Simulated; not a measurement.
Neutral seaborgium inside a hard spherical wall (all orbitals vanish at R), configuration held at [Rn] 5f14 6d4 7s2 and not refilled when levels cross. Method: scalar-relativistic Kohn-Sham, PBE, spin-unpolarised, spherical densities, finite nucleus; Fermi nuclear charge, rms radius 5.97 fm (estimated from 0.836 A^(1/3) + 0.57 fm); computed with a radial shooting solver on a logarithmic mesh with Libxc functionals. Eigenvalues in eV, with the zero of energy where the potential of the charges vanishes at infinity; a dash marks a level that is unbound or too diffuse for the functional's potential to be trusted. A positive occupied level is held by the wall or, in an anion where self-interaction has pushed it up, behind a barrier. The pressure on the wall is -dE/dV.

R (bohr)	E (hartree)	kinetic (hartree)	e(6p)	e(5f)	e(7s)	e(6d)	e(7p, empty)	e(7d, empty)	pressure (GPa)
free	-40454.3962	51249.254	-40.328	-29.729	-6.845	-3.683	-1.179	-	0
10	-40454.3958	51249.258	-40.291	-29.691	-6.818	-3.651	-0.999	2.955	0.0110
8	-40454.3918	51249.292	-40.081	-29.475	-6.661	-3.468	-0.488	5.192	0.193
7	-40454.3814	51249.370	-39.711	-29.092	-6.367	-3.146	0.228	7.463	0.862
6	-40454.3454	51249.603	-38.830	-28.170	-5.602	-2.363	1.821	11.545	4.11
3.5	-40452.9996	51255.701	-28.359	-16.580	9.748	9.148	27.815	56.191	400
1.5	-40366.2581	51577.134	150.01	126.49	437.24	248.40	554.06	670.07	277000

Time and hardware: 7 timed runs behind this needed 0.18 to 0.23 s of wall time each (median 0.2 s), on one thread (processor not recorded).
